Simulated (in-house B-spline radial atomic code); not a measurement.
Radial electron density of neutral thorium, [Rn] 6d2 7s2. Level of theory: scalar-relativistic (X2C) RPBE, spin-polarised, spherical fractional occupations, Fermi nucleus of rms radius 5.7848 fm; calculated with a B-spline radial code for spherical atoms.

One-electron X2C: radii and densities carry no picture-change correction, so inner-shell <1/r> comes out high (for 1s by about 2 % at Z = 33, 5 % at 54, 10 % at 75, 30 % at 118) and <r> low.

Columns: r (bohr), 4πr²n(r) (electrons per bohr), bar.

```
0.000222    5.554 #
0.000281    7.502 ##
0.000356    10.06 ###
0.000451     13.4 ###
0.000572    17.74 ####
0.000724    23.28 ######
0.000917    30.32 ########
 0.00116    39.08 ##########
 0.00147    49.89 #############
 0.00186    62.68 ################
 0.00236    77.51 ####################
 0.00299    93.54 ########################
 0.00378    109.5 ############################
 0.00479    123.8 ###############################
 0.00606    133.9 ##################################
 0.00768    137.5 ###################################
 0.00972    133.5 ##################################
  0.0123    123.9 ###############################
  0.0156    114.6 #############################
  0.0198    114.6 #############################
   0.025    129.8 #################################
  0.0317    155.9 #######################################
  0.0401    174.6 ############################################
  0.0508      169 ###########################################
  0.0643    146.1 #####################################
  0.0815    138.5 ###################################
   0.103    158.3 ########################################
   0.131    165.5 ##########################################
   0.165    131.1 #################################
    0.21    100.7 #########################
   0.265      113 ############################
   0.336    114.5 #############################
   0.426     75.9 ###################
   0.539    44.51 ###########
   0.683    36.49 #########
   0.864    27.93 #######
    1.09    16.44 ####
    1.39    10.18 ###
    1.76    7.222 ##
    2.22    4.342 #
    2.82    2.296 #
    3.57    1.353 
    4.51   0.7567 
    5.72   0.2994 
    7.24  0.08114 
    9.17  0.01321 
    11.6 0.001078 
    14.7 3.924e-05
```

On this grid the curve has 4 maxima, near 0.00768, 0.0401, 0.131, 0.336 bohr.

The 7s down radial function P(r) = rR(r), positive near the nucleus:

```csv
r (bohr),P
0.000222,0.01164
0.000356,0.01565
0.000572,0.02072
0.000917,0.02696
0.00147,0.03425
0.00236,0.04189
0.00378,0.04778
0.00606,0.04778
0.00972,0.03506
0.0156,0.003114
0.025,-0.04214
0.0401,-0.06319
0.0643,-0.004389
0.103,0.08534
0.165,0.007846
0.265,-0.1223
0.426,0.08544
0.683,0.1135
1.09,-0.246
1.76,-0.04087
2.82,0.4806
4.51,0.4998
7.24,0.1889
11.6,0.02404
```

Run time: the run behind this took 0.33 s of wall time on one thread (processor not recorded).
